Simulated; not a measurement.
`C/C=C/C(=O)OC`, charge 0, multiplicity 1.

Question: Give a relaxed structure at PBE0-D4/def2-TZVP (the Gaussian-basis code of the program). (Estimate.)

Answer: the program gave:
Z-matrix (Å, degrees):
```
C
C 1 1.483
H 1 1.091 2 112.1
H 1 1.095 2 110.5 3 121.3
H 1 1.095 2 110.5 3 -121.3
C 2 1.330 1 125.3 3 -0.0
H 2 1.088 1 117.6 3 180.0
C 6 1.472 2 120.6 1 -180.0
H 6 1.085 2 122.1 1 -0.0
O 8 1.205 6 126.1 2 -0.1
O 8 1.343 6 110.7 2 180.0
C 11 1.421 8 115.1 6 180.0
H 12 1.091 11 110.7 8 -60.2
H 12 1.091 11 110.7 8 60.2
H 12 1.088 11 105.9 8 180.0
```
Point group Cs.
This is one stationary point; other conformers may exist.

Wall-clock time of a run on this molecule: PBE0-D4/def2-TZVP vibrational analysis, 4.3 min. It ran on one NVIDIA H100 GPU, with 2 threads of AMD EPYC 7R13. Shared host and GPU; development build.
